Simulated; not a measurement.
Program: an electronic-structure code.

Input file:

```yaml
crystal:
  periodic: [false, false, false]
  atoms:
    - { symbol: Ge, position_ang: [0.0, 0.0, 0.0] }
    - { symbol: H, position_ang: [0.0, 0.0, 1.9] }
    - { symbol: C, position_ang: [1.8483, 0.0, -0.6527] }
    - { symbol: H, position_ang: [2.196, -1.0463, -0.7809] }
    - { symbol: H, position_ang: [1.8968, 0.5276, -1.6281] }
    - { symbol: H, position_ang: [2.5002, 0.5187, 0.0808] }
    - { symbol: H, position_ang: [-0.73, 1.2648, -0.5162] }
    - { symbol: H, position_ang: [-0.73, -1.2648, -0.5162] }
    - { symbol: O, position_ang: [-1.9644, 0.0, 0.6527] }
    - { symbol: H, position_ang: [-2.5095, -0.6297, 0.0813] }
    - { symbol: H, position_ang: [-0.9937, 0.0, 1.8011] }
magnetization:
  spin_polarized: true
  initial_magnetization: 1
basis:
  gaussian: { orbitals: def2-mTZVP }
hamiltonian:
  xc: lda
neb:
  order_check: false
  images: 5
  f_tol: 0.05
  max_iterations: 8
  final_atoms:
    - { symbol: Ge, position_ang: [0.0, 0.0, 0.0] }
    - { symbol: H, position_ang: [0.0, 0.0, 1.9] }
    - { symbol: C, position_ang: [1.8483, 0.0, -0.6527] }
    - { symbol: H, position_ang: [2.196, -1.0463, -0.7809] }
    - { symbol: H, position_ang: [1.8968, 0.5276, -1.6281] }
    - { symbol: H, position_ang: [2.5002, 0.5187, 0.0808] }
    - { symbol: H, position_ang: [-0.73, 1.2648, -0.5162] }
    - { symbol: H, position_ang: [-0.73, -1.2648, -0.5162] }
    - { symbol: O, position_ang: [-1.9644, 0.0, 0.6527] }
    - { symbol: H, position_ang: [-2.5095, -0.6297, 0.0813] }
    - { symbol: H, position_ang: [-0.9937, 0.0, 1.8011] }
  initial_path:
    images:
      - { positions_ang: [[0.0, 0.0, 0.0], [0.0, 0.0, 1.9], [1.8483, 0.0, -0.6527], [2.196, -1.0463, -0.7809], [1.8968, 0.5276, -1.6281], [2.5002, 0.5187, 0.0808], [-0.73, 1.2648, -0.5162], [-0.73, -1.2648, -0.5162], [-1.9644, 0.0, 0.6527], [-2.5095, -0.6297, 0.0813], [-0.9937, 0.0, 1.8011]] }
      - { positions_ang: [[0.0, 0.0, 0.0], [0.0, 0.0, 1.9], [1.8483, 0.0, -0.6527], [2.196, -1.0463, -0.7809], [1.8968, 0.5276, -1.6281], [2.5002, 0.5187, 0.0808], [-0.73, 1.2648, -0.5162], [-0.73, -1.2648, -0.5162], [-1.9644, 0.0, 0.6527], [-2.5095, -0.6297, 0.0813], [-0.9937, 0.0, 1.8011]] }
      - { positions_ang: [[0.0, 0.0, 0.0], [0.0, 0.0, 1.9], [1.8483, 0.0, -0.6527], [2.196, -1.0463, -0.7809], [1.8968, 0.5276, -1.6281], [2.5002, 0.5187, 0.0808], [-0.73, 1.2648, -0.5162], [-0.73, -1.2648, -0.5162], [-1.9644, 0.0, 0.6527], [-2.5095, -0.6297, 0.0813], [-0.9937, 0.0, 1.8011]] }
      - { positions_ang: [[0.0, 0.0, 0.0], [0.0, 0.0, 1.9], [1.8483, 0.0, -0.6527], [2.196, -1.0463, -0.7809], [1.8968, 0.5276, -1.6281], [2.5002, 0.5187, 0.0808], [-0.73, 1.2648, -0.5162], [-0.73, -1.2648, -0.5162], [-1.9644, 0.0, 0.6527], [-2.5095, -0.6297, 0.0813], [-0.9937, 0.0, 1.8011]] }
      - { positions_ang: [[0.0, 0.0, 0.0], [0.0, 0.0, 1.9], [1.8483, 0.0, -0.6527], [2.196, -1.0463, -0.7809], [1.8968, 0.5276, -1.6281], [2.5002, 0.5187, 0.0808], [-0.73, 1.2648, -0.5162], [-0.73, -1.2648, -0.5162], [-1.9644, 0.0, 0.6527], [-2.5095, -0.6297, 0.0813], [-0.9937, 0.0, 1.8011]] }
      - { positions_ang: [[0.0, 0.0, 0.0], [0.0, 0.0, 1.9], [1.8483, 0.0, -0.6527], [2.196, -1.0463, -0.7809], [1.8968, 0.5276, -1.6281], [2.5002, 0.5187, 0.0808], [-0.73, 1.2648, -0.5162], [-0.73, -1.2648, -0.5162], [-1.9644, 0.0, 0.6527], [-2.5095, -0.6297, 0.0813], [-0.9937, 0.0, 1.8011]] }
      - { positions_ang: [[0.0, 0.0, 0.0], [0.0, 0.0, 1.9], [1.8483, 0.0, -0.6527], [2.196, -1.0463, -0.7809], [1.8968, 0.5276, -1.6281], [2.5002, 0.5187, 0.0808], [-0.73, 1.2648, -0.5162], [-0.73, -1.2648, -0.5162], [-1.9644, 0.0, 0.6527], [-2.5095, -0.6297, 0.0813], [-0.9937, 0.0, 1.8011]] }
```

Command:

```bash
$ dft run input.yaml --threads 2 --pin off --max-ram 3072MiB --backend cpu --events-out ev --progress --plain --runs-dir out
```

Does this input run?

The input was rejected before any iteration.

```
Error: invalid value for `neb.final_atoms`: is identical to crystal.atoms — the two endpoints must differ for a path to exist
```

Timing: the LDA/def2-mTZVP path search behind this (11 atoms in its input) lasted 0.03 s of wall time on 2 threads of Arm Neoverse V1. The host was shared, and the program was a development build.
